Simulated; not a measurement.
C2H6Si2, SMILES `C=C[Si][SiH3]` (charge 0, multiplicity 1).

Cartesian coordinates (Å):
```xyz
10

C     -2.2972     0.0839    -0.0965
C     -1.0348     0.1655     0.3486
Si    -0.0116    -1.3878     0.1522
Si     2.0754    -0.2295    -0.0432
H     -2.9459     0.9523    -0.1920
H     -2.7243    -0.8696    -0.4010
H     -0.6632     1.1417     0.6572
H      2.1986     0.9472     0.8695
H      2.1289     0.2891    -1.4458
H      3.2742    -1.0928     0.1511
```
Charge 0, multiplicity 1.

Q: Give the natural occupations of the active orbitals, the CASSCF energy and the corrected energy for frozen-core SC-NEVPT2@CASSCF(2e,2o)/cc-pVTZ // PBE0-D3(BJ)/def2-TZVP.

A: 
```yaml
natural_occupations: 1.92, 0.08
CASSCF energy: -657.0840 Ha
corrected_energy: -657.6100 Ha
```
